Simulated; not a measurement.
CH2AlN2, SMILES `N#[C][Al-][NH2]` (excited triplet) (charge -1, multiplicity 3). This triplet is an excited state, 1.49 eV above the relaxed singlet at the level frozen-core CCSD(T)/aug-cc-pVDZ.

Cartesian coordinates (Å):
```xyz
6

N      2.9215     0.1697    -1.1360
C      1.8613     0.3840    -0.7057
Al     0.1047     0.8449     0.0623
N     -1.2494    -0.3874    -0.1690
H     -2.0303    -0.1418    -0.7606
H     -1.6078    -0.8694     0.6430
```
Charge -1, spin multiplicity 3.

### Question
Give the natural occupations of the active orbitals, the CASSCF energy and the corrected energy for the program with frozen-core SC-NEVPT2@CASSCF(6e,6o)/aug-cc-pVTZ // PBE0-D3(BJ)/def2-TZVPD.

### Answer

```yaml
natural_occupations: 1.94, 1.94, 1.00, 1.00, 0.06, 0.06
CASSCF energy: -390.0169 Ha
corrected_energy: -390.5497 Ha
```
